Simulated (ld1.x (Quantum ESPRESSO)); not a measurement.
# LDA (PZ) RRKJ dataset for tantalum, scalar-relativistic all-electron reference.

Input for ld1.x (Quantum ESPRESSO) 7.5:

```
&input
   title='Ta', zed=73., rel=1, dft='PZ', iswitch=3,
   config='[Xe] 4f14 5d3 6s1 6p1',
   nld=3, rlderiv=3.00, eminld=-2.0, emaxld=5.0, deld=0.02
 /
 &inputp
   pseudotype=2, tm=.false., rho0=0.02, lloc=2,
   nlcc=.false.,
   file_pseudopw='Ta.UPF', file_wfcaegen='ae.wfc', file_wfcncgen='nc.wfc', file_beta='beta', file_chi='chi'
 /
3
6S  1  0   1.00   0.00  2.45  2.45  0.0
6P  2  1   1.00   0.00  2.75  2.75  0.0
5D  3  2   3.00   0.00  1.90  1.90  0.0
 &test
   configts(1)='5d3 6s1 6p1'
 /
```

Command:

```bash
ld1.x < Ta.in > Ta.out
```

The program printed (shortened: banner, matrices, multipoles, cross overlaps and the repeated all-electron block are left out):

```
[... start of the log left out ...]

     normalization and overlap integrals

     s(1S/1S) =  1.000000  <r> =   0.0187  <r2> =    0.0005  r(max) =   0.0116
     s(2S/2S) =  1.000000  <r> =   0.0790  <r2> =    0.0074  r(max) =   0.0670
     s(2P/2P) =  1.000000  <r> =   0.0706  <r2> =    0.0061  r(max) =   0.0549
     s(3S/3S) =  1.000000  <r> =   0.2050  <r2> =    0.0480  r(max) =   0.1891
     s(3P/3P) =  1.000000  <r> =   0.2050  <r2> =    0.0487  r(max) =   0.1868
     s(4S/4S) =  1.000000  <r> =   0.4590  <r2> =    0.2379  r(max) =   0.4315
     s(4P/4P) =  1.000000  <r> =   0.4880  <r2> =    0.2710  r(max) =   0.4480
     s(3D/3D) =  1.000000  <r> =   0.1857  <r2> =    0.0404  r(max) =   0.1510
     s(5S/5S) =  1.000000  <r> =   1.0994  <r2> =    1.3598  r(max) =   0.9847
     s(5P/5P) =  1.000000  <r> =   1.2934  <r2> =    1.9010  r(max) =   1.1298
     s(4D/4D) =  1.000000  <r> =   0.5233  <r2> =    0.3177  r(max) =   0.4593
     s(4F/4F) =  1.000000  <r> =   0.6393  <r2> =    0.5207  r(max) =   0.4424
     s(5D/5D) =  1.000000  <r> =   2.1775  <r2> =    5.7934  r(max) =   1.5833
     s(6S/6S) =  1.000000  <r> =   3.2060  <r2> =   11.7082  r(max) =   2.7102
     s(6P/6P) =  1.000000  <r> =   4.6420  <r2> =   24.9706  r(max) =   3.7511

     ------------------------ End of All-electron run ------------------------

     --------------------- Generating NC pseudopotential ---------------------

      Generating local pot.: lloc=2, matching radius rcloc =   1.9000
     Message from routine compute phi:
     negative determinant

      ld=   0.221458 f2ae  0.574091 faenor  0.248860
           0        1274        1273   100.43799368706843

 %%%%%%%%%%%%%%%%%%%%%%%%%%%%%%%%%%%%%%%%%%%%%%%%%%%%%%%%%%%%%%%%%%%%%%%%%%%%%%
     Error in routine compute_chi (1):
     n is too large
 %%%%%%%%%%%%%%%%%%%%%%%%%%%%%%%%%%%%%%%%%%%%%%%%%%%%%%%%%%%%%%%%%%%%%%%%%%%%%%

     stopping ...
```

The run stopped because the Bessel-function wave could not be built (negative determinant in compute_phi), and the routine for χ then failed on it.

The run took about 0.13 s on one core of a shared server CPU.
